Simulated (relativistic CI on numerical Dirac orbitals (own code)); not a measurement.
## Th³⁺: O4,5 absorption edge

Computed with this model: Dirac-Coulomb-Breit CI, separate exchange-only KLI orbitals for each configuration, QED by a radiative potential, valence Slater integrals scaled by 0.9, multiplet model of core-to-valence dipole absorption; configurations [Rn] 5f → [Xe] 4f14 5d9 5f2 6s2 6p6; 300 K; Lorentzian 1 eV and Gaussian 0.3 eV FWHM. Energies are those of the free ion, without screening or charge transfer. The branching ratio is the share of the lower-energy edge in the whole absorption, uncertain by about 0.02 where the edges overlap. S is read from ⟨S²⟩ = S(S + 1).

Field parameters in Wybourne normalisation; cubic f-shell fields have B⁴₄ = √(5/14) B⁴₀ and B⁶₄ = −√(7/2) B⁶₀. The field is a parameter set, without covalency.

Computed curve for free ion, scaled to 100 at the maximum (points under 2 are left out and the grid is thinned):

| Energy (eV) | Intensity |
| --- | --- |
| 87.75 | 2.1 |
| 88.00 | 2.3 |
| 88.25 | 2.7 |
| 88.75 | 4.2 |
| 89.00 | 4.9 |
| 89.25 | 5.1 |
| 89.50 | 4.9 |
| 90.00 | 5.9 |
| 90.25 | 6.8 |
| 90.50 | 6.3 |
| 90.75 | 4.7 |
| 91.00 | 3.2 |
| 93.50 | 2.6 |
| 93.75 | 3.1 |
| 94.00 | 3.2 |
| 94.25 | 2.6 |
| 97.75 | 2.1 |
| 98.00 | 2.3 |
| 98.25 | 2.6 |
| 98.50 | 2.9 |
| 98.75 | 3.3 |
| 99.25 | 4.5 |
| 99.50 | 5.4 |
| 99.75 | 6.6 |
| 100.00 | 8.4 |
| 100.50 | 15.3 |
| 100.75 | 22.4 |
| 101.00 | 34.8 |
| 101.25 | 55.3 |
| 101.50 | 77.9 |
| 102.00 | 59.8 |
| 102.25 | 38.6 |
| 102.50 | 25.5 |
| 102.75 | 18.4 |
| 103.00 | 14.4 |
| 103.50 | 11.6 |
| 103.75 | 11.6 |
| 104.00 | 12.6 |
| 104.25 | 14.7 |
| 104.75 | 25.0 |
| 105.00 | 36.6 |
| 105.25 | 54.6 |
| 105.50 | 72.3 |
| 105.75 | 77.2 |
| 106.25 | 88.3 |
| 106.50 | 100.0 |
| 106.75 | 89.7 |
| 107.00 | 62.5 |
| 107.50 | 26.1 |
| 107.75 | 18.2 |
| 108.00 | 13.3 |
| 108.25 | 10.2 |
| 108.50 | 8.1 |
| 109.00 | 5.5 |
| 109.25 | 4.6 |
| 109.50 | 3.9 |
| 109.75 | 3.4 |
| 110.25 | 2.7 |
| 110.50 | 2.4 |
| 110.75 | 2.1 |

The ground state has S = 0.50, and the centroid lies at 103.65 eV.
